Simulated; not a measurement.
Species: NO2, charge 0, multiplicity 2. SMILES: [O][N][O]
Geometry from a B3LYP-D3(BJ)/def2-TZVP optimisation:
```
N
O 1 1.1906
O 1 1.1906 2 134.41
```
Charge 0, spin multiplicity 2.

Wanted: vertical electron affinity (to the singlet state of charge -1; a negative value means that the extra electron is unbound and the number depends on the basis; each state is the SCF solution reached for its spin; for the singlet T1 is 0.026), in eV. Conventions: valence correlation only, UHF/UKS for unpaired electrons, spin-orbit terms neglected. No relativistic terms. Rows without aug- sets lack part of the diffuse shells that anions need, so they hang on the basis. Basis-set limits of correlation are two-point, X^-3; Hartree-Fock from the larger set. The bracket is a focal-point correction in the basis named.

RI-MP2/CBS(aug-cc-pVTZ,aug-cc-pVQZ)+[CCSD(T)-MP2]/aug-cc-pVTZ gives 1.42 eV.

### Question
Another calculation gave 1.45 eV. Which level was it?
A) B2PLYP/def2-TZVPD
B) r2SCAN/def2-TZVPD
C) CAM-B3LYP/def2-TZVPD
D) wB97X/def2-TZVPD

### Answer
C, CAM-B3LYP/def2-TZVPD. The others give 1.17 (B2PLYP), 1.34 (wB97X), 0.98 (r2SCAN) eV.
